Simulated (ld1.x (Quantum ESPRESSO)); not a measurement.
**PBEsol PAW dataset for Ca (Z = 20), non-relativistic all-electron reference.**

- Element: calcium
- Generator: ld1.x (Quantum ESPRESSO) 7.5
- Type: PAW
- Functional: PBEsol
- Relativity: non-relativistic
- Frozen core: [Ne]
- Valence charge: 10
- Reference configuration: 3s2 3p6 3d0 4s2 4p0
- Partial waves: 3s (bound): rcut 1.55, rcutus 1.90 bohr; 4s (bound): rcut 1.55, rcutus 1.90 bohr; 3p (bound): rcut 1.75, rcutus 1.95 bohr; 4p (bound, empty): rcut 1.75, rcutus 1.95 bohr; 3d (bound, empty): rcut 1.50, rcutus 1.65 bohr; 3d channel at 0.25 Ry: rcut 1.50, rcutus 1.65 bohr
- Local potential: all-electron potential smoothed inside 1.55 bohr (lloc = -1)
- Core correction: a·sin(br)/r model core, default radius (ld1.x builds one for every PAW set, though the input has nlcc=.false.)
- Augmentation charge: BG, radius 1.20 bohr

All-electron outer shells of the reference configuration (PBEsol, non-relativistic, ld1.x):

```
shell  level (eV)  outermost node (bohr)  outermost maximum (bohr)
   2p     -334.19                      –                      0.25
   3s      -46.55                   0.45                      1.00
   3p      -28.00                   0.42                      1.06
   4s       -3.75                   1.44                      3.42
   3d       -2.08                      –                      1.27
   4p       -1.40                   1.63                      4.39
```

Task: Is the overlap operator S = 1 + Σ q|β⟩⟨β| positive definite (Bessel basis up to 400 Ry)?

Result: No: its lowest eigenvalue is -1.541, in the p channel, so the generalised eigenproblem breaks down once the basis is large enough.

Its largest configuration-test error is +32 meV (3s2 3p6 3d1 4s0 4p0). Test run stopped at test 6 of 7 (negative rho).

The ghost test of this file was not conclusive. Its overlap operator is not positive definite in a basis up to 400 Ry (lowest eigenvalue p -1.54), so the file is unfit for use: the generalised eigenproblem breaks down once the basis is large enough, and its test numbers describe a broken file.

Timing: the run behind this took 1.5 s of wall time on one thread (processor not recorded).
